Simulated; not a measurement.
Results of a calculation; reference values are marked as such.
Problem. Isoelectronic series with 50 electrons, all held in the configuration [Kr] 4d10 5s2 5p2, which need not be the ground one along the series. Code: a radial shooting solver on a logarithmic mesh with Libxc functionals. Model: scalar-relativistic Kohn-Sham, PBE, spin-polarised, spherical densities, finite nucleus; open shells are filled with parallel spins first (spin-orbit coupling, left out, can overturn this in heavy ions); Fermi nuclear charge, rms radius of each element as measured or else 0.836 A^(1/3) + 0.57 fm. Total energies (hartree) and mean radii <r> (bohr) (* marks an orbital that is empty in some or all of the ions):

| ion | E (hartree) | 5p down* | 5p up | 5s down | 5s up |
|---|---|---|---|---|---|
| Sn | -6177.06463 | 3.268 | 3.205 | 2.385 | 2.407 |
| Ce8+ | -8844.5393 | 1.501 | 1.499 | 1.371 | 1.374 |
| Dy16+ | -12065.8985 | 1.072 | 1.071 | 1.006 | 1.007 |
| W24+ | -15873.1140 | 0.8440 | 0.8438 | 0.7990 | 0.7997 |
| Pb32+ | -20309.7144 | 0.6981 | 0.6980 | 0.6616 | 0.6621 |
| Cf48+ | -31324.8583 | 0.5180 | 0.5180 | 0.4855 | 0.4858 |
| Sg56+ | -38093.5603 | 0.4578 | 0.4577 | 0.4240 | 0.4244 |
| Fl64+ | -45898.7064 | 0.4092 | 0.4091 | 0.3729 | 0.3732 |

Estimate the row of Th40+.

Solution. E (hartree) -25433.5000; 5p down* 0.5952; 5p up 0.5951; 5s down 0.5620; 5s up 0.5624.

Run times: 9 timed runs behind this needed 0.27 to 0.3 s of wall time each (median 0.28 s), on one thread (processor not recorded).
